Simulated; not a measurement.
Basis sets compared for Au(NCMe)Br (C2H3AuBrN). Charge 0, multiplicity 1. Geometry PBE-D4/def2-SVP. The program on 4 threads of Arm Neoverse V2 on a shared host; times are rough, and most runs start from earlier orbitals.

```tsv
atom	x (Å)	y (Å)	z (Å)
Au1	-1.873	1.249	-1.648
N2	-0.544	0.355	-0.477
C3	0.242	-0.165	0.214
C4	1.216	-0.812	1.070
H5	0.763	-1.691	1.571
H6	1.573	-0.106	1.847
H7	2.086	-1.153	0.474
Br8	-3.463	2.323	-3.051
```

In the def2 sets Au takes a core potential; there is no spin–orbit coupling.

Binding counts from free atoms (Au doublet, N quartet, C triplet, H doublet, Br doublet) in the same basis, without a counterpoise term.

```tsv
level	functions	energy (Eh)	HOMO (eV)	LUMO (eV)	binding per atom (eV)	wall time
PBE-D4/def2-SVP	121	-2841.8043	-5.45	-1.92	4.05	1.1 s
PBE-D4/def2-TZVP	199	-2842.2744	-5.61	-2.02	4.03	1.9 s
r2SCAN-D4/def2-TZVP (with forces)	199	-2842.7458	-5.82	-1.83	3.90	4.5 s
PBE0-D4/def2-SVP	121	-2841.8499	-6.54	-1.03	3.92	1.6 s
PBE0-D4/def2-TZVP	199	-2842.3182	-6.68	-1.10	3.90	3.1 s
```

Q: Estimate the rows for PBE-D4/def2-TZVPD, r2SCAN-D4/def2-TZVPD, PBE0-D4/def2-TZVPD.

A: 
| level | functions | energy (Eh) | HOMO (eV) | LUMO (eV) | binding per atom (eV) | wall time |
| --- | --- | --- | --- | --- | --- | --- |
| PBE-D4/def2-TZVPD | 238 | -2842.2764 | -5.65 | -2.05 | 4.03 | 2.7 s |
| r2SCAN-D4/def2-TZVPD | 238 | -2842.7475 | -5.85 | -1.85 | 3.91 | 6 s |
| PBE0-D4/def2-TZVPD | 238 | -2842.3200 | -6.71 | -1.13 | 3.90 | 4.1 s |
